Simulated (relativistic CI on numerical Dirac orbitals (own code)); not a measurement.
# Electric-dipole lines of At17+

Calculated at this level of theory: Dirac-Coulomb-Breit CI, separate exchange-only KLI orbitals for each configuration, a model potential for QED, unscaled Slater integrals (own radial code, finite nucleus).

CI space (outside the closed core [Kr] 4d10): 4f¹⁴5s²5p⁶, 4f¹⁴5s²5p⁵5d, 4f¹⁴5s5p⁶5d, 4f¹⁴5s²5p⁵5f, 4f¹⁴5s²5p⁵5g, 4f¹⁴5s5p⁶5f, 4f¹⁴5s²5p⁵6s, 4f¹³5s²5p⁶5d, 4f¹⁴5s²5p⁵6p, 4f¹⁴5s5p⁶5g, 4f¹⁴5s²5p⁵6d, 4f¹⁴5s5p⁶6s, 4f¹⁴5s²5p⁵7s, 4f¹³5s²5p⁶6s, 4f¹⁴5s5p⁶6p, 4f¹⁴5s²5p⁵6f, 4f¹⁴5s²5p⁵7p, 4f¹⁴5p⁶5d², 4f¹⁴5p⁵5d³, 4f¹⁴5p⁵5d²5f, 4f¹⁴5p⁵5d²5g, 4f¹⁴5p⁵5d²6s, 4f¹⁴5p⁶5f², 4f¹⁴5p⁵5d5f², 4f¹⁴5p⁵5f³, 4f¹⁴5p⁵5f²5g, 4f¹⁴5p⁵5f²6s. Double excitations out of closed p, d and f shells are left out; levels of such configurations are missing from the list, as are those of other unlisted configurations, and high levels can miss mixing partners. These lack a partner that the ground configuration has and come out too high: 4f¹³5s²5p⁶5d, 4f¹⁴5s²5p⁵6p, 4f¹⁴5s²5p⁵6d, 4f¹⁴5s²5p⁵7s, 4f¹³5s²5p⁶6s.

```tsv
λ vac (Å)	Lower	Upper	A (s⁻¹)	gf	Branching (%)
100.09	4f¹⁴5s²5p⁶ ¹S0 [1]	4f¹⁴5s²5p⁵5d ¹P°1 [13]	1.17e+12	5.25e+00	100.0
117.42	4f¹⁴5s²5p⁵5d ³P°1 [3]	4f¹⁴5s²5p⁵5f ³D1 [25]	4.77e+11	2.96e+00	66.6
121.86	4f¹⁴5s²5p⁵5d ³F°2 [10]	4f¹⁴5s²5p⁵5f ³G3 [56]	3.79e+11	5.91e+00	94.0
122.13	4f¹⁴5s²5p⁵5d ³D°2 [5]	4f¹⁴5s²5p⁵5f ¹F3 [22]	2.47e+11	3.87e+00	60.0
123.20	4f¹⁴5s²5p⁵5d ³F°3 [4]	4f¹⁴5s²5p⁵5f ³G4 [20]	3.65e+11	7.48e+00	92.6
123.76	4f¹⁴5s²5p⁵5d ¹D°2 [7]	4f¹⁴5s5p⁶5d ³D3 [28]	3.00e+11	4.82e+00	45.7
127.29	4f¹⁴5s²5p⁵5d ³D°3 [8]	4f¹⁴5s5p⁶5d ³D3 [28]	1.72e+11	2.92e+00	26.1
127.36	4f¹⁴5s²5p⁵5d ³P°2 [11]	4f¹⁴5s²5p⁵5f ³D3 [58]	4.08e+11	6.95e+00	88.4
128.35	4f¹⁴5s²5p⁵5d ³F°4 [6]	4f¹⁴5s²5p⁵5f ³G5 [19]	3.60e+11	9.78e+00	100.0
129.16	4f¹⁴5s²5p⁵5d ³F°3 [12]	4f¹⁴5s²5p⁵5f ³G4 [57]	3.60e+11	8.10e+00	99.6
129.89	4f¹⁴5s²5p⁵5d ³D°3 [8]	4f¹⁴5s²5p⁵5f ³F4 [24]	3.29e+11	7.48e+00	88.6
132.07	4f¹⁴5s²5p⁶ ¹S0 [1]	4f¹⁴5s²5p⁵5d ³D°1 [9]	3.10e+11	2.43e+00	100.0
135.89	4f¹⁴5s²5p⁵5f ¹D2 [29]	4f¹⁴5s5p⁶5f ¹F°3 [101]	4.10e+11	7.95e+00	50.6
136.39	4f¹⁴5s²5p⁵5d ³D°1 [9]	4f¹⁴5s²5p⁵5f ¹D2 [29]	2.97e+11	4.14e+00	46.7
137.64	4f¹⁴5s5p⁶5d ³D3 [28]	4f¹⁴5s5p⁶5f ³F°4 [93]	2.81e+11	7.19e+00	39.6
167.49	4f¹⁴5s²5p⁵5f ³G4 [20]	4f¹⁴5s²5p⁵5g ³H°5 [76]	2.28e+11	1.06e+01	95.4
167.81	4f¹⁴5s²5p⁵5f ¹F3 [22]	4f¹⁴5s²5p⁵5g ¹G°4 [77]	2.16e+11	8.20e+00	87.3
168.82	4f¹⁴5s²5p⁵5f ³G5 [19]	4f¹⁴5s²5p⁵5g ³H°6 [74]	2.33e+11	1.30e+01	99.9
170.73	4f¹⁴5s²5p⁵5f ³F4 [24]	4f¹⁴5s²5p⁵5g ³G°5 [78]	2.19e+11	1.05e+01	91.8
333.15	4f¹⁴5s²5p⁵6p ³D3 [31]	4f¹⁴5s²5p⁵6d ³F°4 [68]	4.96e+10	7.43e+00	55.0
```

Terms are leading LS components. Brackets give the number of a level in order of energy, since labels repeat. The list gives strong lines, with weight on those to low levels, without lines whose two gauges differ by over a factor of 2.5, among the lowest 211 of 3287 levels, so that lines to higher ones, which can be the strongest, are missing. Levels whose partners in the same complex of configurations lie outside the list can be far off, and so can their lines. Rates are taken at the computed energies, electric ones in the length gauge.

At this charge energies of transitions that change n are usually good to better than 1 %, and those within a shell (Δn = 0) to a few per cent.

LS names give the leading component of a level, which can be under half, so a name can repeat, a term be missing and a line seem to break the LS rules.

Cost: the run behind this took 5.4 s on one thread of Intel Xeon Platinum 8488C (Sapphire Rapids). The host was shared with other jobs.
